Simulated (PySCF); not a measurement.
H$_{6}$AlNO$_{2}$SSi (SMILES N[SiH2][S][Al]([OH])[OH]), singlet, at the geometry of the source list; M062X/6-31G, IEF-PCM(methanol) in PySCF.

PySCF was given this input:
```python
from pyscf import gto, scf, dft, solvent

mol = gto.M(
    atom='''
Si    1.319600   -0.445300    0.984000
N     1.535100    0.041900   -0.657200
S    -0.328400    0.516100    2.012500
Al   -1.442200    0.303200    0.119700
O    -1.528200    1.570000   -0.929800
O    -1.978900   -1.214300   -0.221200
H     1.129200   -1.889600    0.924000
H     2.496100   -0.001700    1.713900
H     1.859300    0.979200   -0.840200
H     0.819600   -0.212700   -1.322500
H    -1.503200    2.403000   -1.372200
H    -2.378100   -2.049700   -0.410900
''',
    basis='6-31g',
    charge=0,
    spin=0,
    verbose=4,
)

mf = dft.RKS(mol)
mf.xc = 'm062x'
mf = mf.PCM()
mf.with_solvent.method = 'IEF-PCM'
mf.with_solvent.eps = 32.613
mf.kernel()
```

What the program printed (banner, timings and long lists left out):

```
PySCF version 2.14.0

[INPUT] verbose = 4
[INPUT] num. atoms = 12
[INPUT] num. electrons = 72
[INPUT] charge = 0
[INPUT] spin (= nelec alpha-beta = 2S) = 0
[INPUT] symmetry False subgroup None
[INPUT] Mole.unit = angstrom
[INPUT] Symbol           X                Y                Z      unit          X                Y                Z       unit  Magmom
[INPUT]  1 Si     1.319600000000  -0.445300000000   0.984000000000 AA    2.493682593976  -0.841495043269   1.859490506572 Bohr   0.0
[INPUT]  2 N      1.535100000000   0.041900000000  -0.657200000000 AA    2.900918573820   0.079179524619  -1.241928009064 Bohr   0.0
[INPUT]  3 S     -0.328400000000   0.516100000000   2.012500000000 AA   -0.620586059307   0.975287652888   3.803073825687 Bohr   0.0
[INPUT]  4 Al    -1.442200000000   0.303200000000   0.119700000000 AA   -2.725363016848   0.572964960968   0.226200217110 Bohr   0.0
[INPUT]  5 O     -1.528200000000   1.570000000000  -0.929800000000 AA   -2.887879463560   2.966870015567  -1.757067350621 Bohr   0.0
[INPUT]  6 O     -1.978900000000  -1.214300000000  -0.221200000000 AA   -3.739579027902  -2.294694433059  -0.418007418754 Bohr   0.0
[INPUT]  7 H      1.129200000000  -1.889600000000   0.924000000000 AA    2.133878739859  -3.570826484978   1.746106939098 Bohr   0.0
[INPUT]  8 H      2.496100000000  -0.001700000000   1.713900000000 AA    4.716945379527  -0.003212534412   3.238801604892 Bohr   0.0
[INPUT]  9 H      1.859300000000   0.979200000000  -0.840200000000 AA    3.513567783404   1.850419821174  -1.587747889860 Bohr   0.0
[INPUT] 10 H      0.819600000000  -0.212700000000  -1.322500000000 AA    1.548819531694  -0.401944746695  -2.499162799737 Bohr   0.0
[INPUT] 11 H     -1.503200000000   2.403000000000  -1.372200000000 AA   -2.840636310446   4.541011877330  -2.593082188128 Bohr   0.0
[INPUT] 12 H     -2.378100000000  -2.049700000000  -0.410900000000 AA   -4.493957696828  -3.873371637521  -0.776488464584 Bohr   0.0

nuclear repulsion = 449.820865652784
number of shells = 48
number of NR pGTOs = 228
number of NR cGTOs = 78
basis = 6-31g
ecp = {}

******** <class 'pyscf.solvent._attach_solvent.PCMRKS'> ********
method = PCMRKS
initial guess = minao
damping factor = 0
level_shift factor = 0
DIIS = <class 'pyscf.scf.diis.CDIIS'>
diis_start_cycle = 1
diis_space = 8
diis_damp = 0
SCF conv_tol = 1e-09
SCF conv_tol_grad = None
SCF max_cycles = 50
direct_scf = True
direct_scf_tol = 1e-13
XC library pyscf.dft.libxc version 7.1.2
    S. Lehtola, C. Steigemann, M. J. T. Oliveira, and M. A. L. Marques,  SoftwareX 7, 1–5 (2018)
XC functionals = m062x
    Y. Zhao and D. G. Truhlar,  Theor. Chem. Acc. 120, 215 (2008)
    Y. Zhao and D. G. Truhlar,  Theor. Chem. Acc. 120, 215 (2008)
radial grids:
    Treutler-Ahlrichs [JCP 102, 346 (1995); DOI:10.1063/1.469408] (M4) radial grids

becke partition: Becke, JCP 88, 2547 (1988); DOI:10.1063/1.454033
pruning grids: <function nwchem_prune>
grids dens level: 3
symmetrized grids: False
atomic radii adjust function: <function treutler_atomic_radii_adjust>
small_rho_cutoff = 0
******** <class 'pyscf.solvent.pcm.PCM'> (In testing) ********

WARN: PCM is an experimental feature. It is still in testing.
Features and APIs may be changed in the future.

lebedev_order = 29 (302 grids per sphere)
eps = 32.613
frozen = False
Set gradient conv threshold to 3.16228e-05
Initial guess from minao.
tot grids = 158160
PCM E_diel = -0.000700980056284236
Solvent Energy = -0.000700980056284236
init E= -1139.37572256551
  HOMO = -0.302943552546945  LUMO = -0.0645870888282272  gap/eV = 6.48601
PCM E_diel = -0.0278187037982381
Solvent Energy = -0.0278187037982381
cycle= 1 E= -1138.59758732766  delta_E= 0.778  |g|= 0.926  |ddm|= 3.24
  HOMO = -0.240546897736477  LUMO = 0.0288739411712091  gap/eV = 7.33131
PCM E_diel = -0.0212874393559246
Solvent Energy = -0.0212874393559246
cycle= 2 E= -1138.55918567181  delta_E= 0.0384  |g|= 1.07  |ddm|=  1.7
  HOMO = -0.30457943737103  LUMO = 0.0104155192347337  gap/eV = 8.57145
PCM E_diel = -0.0222096755688892
Solvent Energy = -0.0222096755688892
cycle= 3 E= -1138.77591598292  delta_E= -0.217  |g|= 0.0662  |ddm|= 0.88
  HOMO = -0.314509740634063  LUMO = 0.0122476913346867  gap/eV = 8.89152
PCM E_diel = -0.0233194074072671
Solvent Energy = -0.0233194074072671
cycle= 4 E= -1138.77690787214  delta_E= -0.000992  |g|= 0.0272  |ddm|= 0.124
  HOMO = -0.30892276223737  LUMO = 0.0137416929665983  gap/eV = 8.78015
PCM E_diel = -0.0230670721284277
Solvent Energy = -0.0230670721284277
cycle= 5 E= -1138.77716087496  delta_E= -0.000253  |g|= 0.00248  |ddm|= 0.0471
  HOMO = -0.309420624714199  LUMO = 0.0135597170025514  gap/eV = 8.78874
PCM E_diel = -0.0231128781964142
Solvent Energy = -0.0231128781964142
cycle= 6 E= -1138.77716368086  delta_E= -2.81e-06  |g|= 0.00144  |ddm|= 0.00681
  HOMO = -0.309376708186416  LUMO = 0.0135690685230985  gap/eV = 8.78780
PCM E_diel = -0.023126660105537
Solvent Energy = -0.023126660105537
cycle= 7 E= -1138.77716422725  delta_E= -5.46e-07  |g|= 0.000502  |ddm|= 0.00225
  HOMO = -0.309311362093167  LUMO = 0.0135816517250773  gap/eV = 8.78637
PCM E_diel = -0.0231265329689312
Solvent Energy = -0.0231265329689312
cycle= 8 E= -1138.77716430787  delta_E= -8.06e-08  |g|= 0.000103  |ddm|= 0.000893
  HOMO = -0.309320908575724  LUMO = 0.0135763635274635  gap/eV = 8.78648
PCM E_diel = -0.0231286650089743
Solvent Energy = -0.0231286650089743
cycle= 9 E= -1138.77716431328  delta_E= -5.41e-09  |g|= 9.68e-06  |ddm|= 0.000308
  HOMO = -0.309321076331471  LUMO = 0.0135760834880863  gap/eV = 8.78648
PCM E_diel = -0.0231286973820127
Solvent Energy = -0.0231286973820127
cycle= 10 E= -1138.77716431334  delta_E= -6.12e-11  |g|= 8.14e-06  |ddm|= 3.61e-05
  HOMO = -0.309320996488071  LUMO = 0.0135762596029521  gap/eV = 8.78648
PCM E_diel = -0.0231286844198732
Solvent Energy = -0.0231286844198732
Extra cycle  E= -1138.77716431334  delta_E= 1.36e-12  |g|= 9.98e-06  |ddm|= 1.33e-05
converged SCF energy = -1138.77716431334
```
